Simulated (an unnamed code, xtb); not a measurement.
One start relaxed at several levels (xtb for GFN2-xTB, else the unnamed code in def2-TZVP; the unnamed code runs restricted): Ti2H8, start arrangement: direct bond, ends staggered.

```xyz
10

Ti    -0.4944    -1.0481    -1.1032
Ti     0.4944     1.0481     1.1032
H     -0.7446    -0.0146    -2.6898
H     -2.3991    -1.0540    -0.9608
H     -0.5498    -2.7291    -0.1982
H      1.1047    -1.6897    -1.9272
H     -0.6605     2.5564     0.9047
H     -0.5228     0.6369     2.6667
H      1.9549     0.1873     1.9833
H      1.8172     2.1069     0.2214
```
Charge 0, spin multiplicity 1.

The start has about D4d symmetry, which a relaxation tends to keep; saddle points are then followed down their imaginary modes, and whether a run stops on one can hang on numerical noise. Bonds are judged by distance (1.2 times the sum of covalent radii, 1.32 for bridging hydrogen, 1.5 where pieces are held stiffly; atoms across a flat four-ring of two O, N, S or halogen bridges, and doubly bridged s-block atoms, are not joined).

```json
[
 {"level": "GFN2-xTB", "first stationary point": "saddle of order 4, 299i, 298i, 110i, 110i cm⁻¹", "lowering from it (kcal/mol)": "17.3", "final structure": "network as at the start; three-dimensional, 9 bonds (2 Ti with 5 neighbours)", "point group": "D2d", "Ti–Ti bonds (Å)": "3.201", "Ti–H bonds (Å)": "1.726 to 1.760", "lowest mode (cm⁻¹)": "143", "rough cost (core-s, shared machine)": "-"},
 {"level": "PBE0-D3(BJ)", "first stationary point": "first-order saddle, 45i cm⁻¹", "lowering from it (kcal/mol)": "0.1", "final structure": "three-dimensional, 11 bonds (2 H with 2 neighbours, 2 Ti with 6 neighbours)", "point group": "C2h", "Ti–Ti bonds (Å)": "3.020", "Ti–H bonds (Å)": "1.687 to 1.827", "lowest mode (cm⁻¹)": "30", "rough cost (core-s, shared machine)": "1000"}
]
```

PBE0-D3(BJ): Another start of this set ends 12.2 kcal/mol lower at this level (three-dimensional, 12 bonds (3 H with 2 neighbours, 1 Ti with 6 neighbours, 1 Ti with 7 neighbours); Cs).
